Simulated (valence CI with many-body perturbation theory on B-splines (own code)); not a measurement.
Results of a calculation; reference values are marked as such.
**Ladder of approximations for Mt XXVIII**

Level of theory: configuration interaction combined with many-body perturbation theory (CI+MBPT): four valence electrons over a frozen Dirac-Fock core [Xe] 4f14 5d10, radial functions for each j: 8 s, 8 p, 9 d, 9 f, 6 g, 3 h, 2 i, with the one-electron correlation potential Σ1 (screened to all orders), the two-electron term Σ2, the three-electron term Σ3, Breit, model QED; selected single and double excitations, second order for the rest, scaled by the run's own slope (own B-spline code, finite nucleus).

No measured spectrum was set against this ion. As an estimate, large intervals hold to a few tenths of a per cent, small ones and those within an open d or f shell to about a per cent. Core correlation moves these levels by up to 19000 cm⁻¹, and in measured spectra 5 to 20 % of such shifts remained as error; rates that hang on mixing are uncertain with them. The start configuration was taken from a lighter ion of the sequence.

Each rung adds one term. CI alone is the Dirac-Coulomb CI over the frozen core; QED comes last and gives the full result, which names the levels. Energies are above (5f5/2^3 6s) J=4 on the same rung, in eV. A blank means that the level has no clear partner on that rung.

Levels are named by their leading jj configuration (3d3/2^4 stands for four electrons in 3d with j = 3/2), which in mixed levels can hold well under half, so a name can repeat and another be missing. Letters in brackets count levels of one name in rising energy.

| Level | CI alone | Σ1 | Σ2 | Σ3 | Breit | QED | Full |
| --- | --- | --- | --- | --- | --- | --- | --- |
| (5f5/2^4) J=4 |  |  | -2.1411 | -0.0572 | -0.4451 | -0.6155 | 1.087 |
| (5f5/2^3 6s) J=5 | 1.329 | +0.0042 | +0.1427 | -0.0181 | -0.0148 | -0.0019 | 1.441 |
| (5f5/2^3 6s) J=1 | 3.431 | +0.0090 | -0.0819 | +0.0152 | +0.0313 | +0.0002 | 3.405 |
| (5f5/2^4) J=2 |  |  | -2.4289 | -0.0212 | -0.2834 | -0.5699 | 3.443 |
| (5f5/2^3 6s) J=2 [a] | 3.972 | +0.0098 | -0.0157 | +0.0192 | +0.0261 | -0.0007 | 4.011 |
| (5f5/2^2 6s^2) J=4 |  |  | +2.114 | -0.0511 | +0.4534 | +0.6054 | 4.847 |
| (5f5/2^3 6s) J=2 [b] | 5.349 | +0.0191 | -0.1540 | +0.0123 | +0.0243 | +0.0019 | 5.253 |
| (5f5/2^3 6s) J=3 | 6.129 | +0.0247 | -0.0576 | +0.0039 | +0.0120 | +0.0014 | 6.114 |
| (5f5/2^3 5f7/2) J=5 [a] |  |  |  | -0.0660 | -0.7611 | -0.6488 | 6.352 |
| (5f5/2^2 5f7/2 6s) J=6 [a] | 6.428 | +0.1534 | +0.2083 | 0.0000 | -0.1885 | +0.0262 | 6.628 |
| (5f5/2^2 6s^2) J=2 |  |  | +2.234 | -0.0428 | +0.3496 | +0.5647 | 6.687 |
| (5f5/2^2 5f7/2 6s) J=5 [a] | 6.854 | +0.1371 | +0.1635 | -0.0163 | -0.1595 | +0.0217 | 7.001 |
| (5f5/2^3 5f7/2) J=4 [a] | 10.576 | +0.4453 | -1.6187 | -0.0697 | -0.7333 | -0.6469 | 7.952 |
| (5f5/2^4) J=0 |  |  |  | -0.0032 | -0.1254 | -0.4122 | 8.038 |
| (5f5/2^3 5f7/2) J=1 [a] | 10.752 | +0.4928 | -1.5485 | -0.0293 | -0.7406 | -0.6620 | 8.265 |
| (5f5/2^2 5f7/2 6s) J=4 [a] | 8.270 | +0.1443 | +0.1138 | -0.0202 | -0.1525 | +0.0240 | 8.379 |
| (5f5/2^3 5f7/2) J=6 [a] | 11.088 | +0.4698 | -1.5046 | -0.0833 | -0.8278 | -0.6563 | 8.486 |
| (5f5/2^2 5f7/2 6s) J=2 [a] | 8.590 | +0.1543 | +0.0731 | +0.0412 | -0.1328 | +0.0264 | 8.752 |
| (5f5/2^2 5f7/2 6s) J=3 [a] | 8.788 | +0.1528 | +0.0464 | -0.0026 | -0.1449 | +0.0263 | 8.866 |

The middle columns are the shifts that each term adds.

Question: How does the ionisation energy move along the ladder, and which term matters most?

Answer: CI alone 697.15, + Σ1 700.40, + Σ2 702.32, + Σ3 702.17, + Breit 701.43, + QED 700.83 eV. The largest step is Σ1, 3.25 eV.

The run behind this needed 7 min (wall time) on one thread of Intel Xeon at 2.3 GHz. The host was shared with other jobs, which can slow a run.
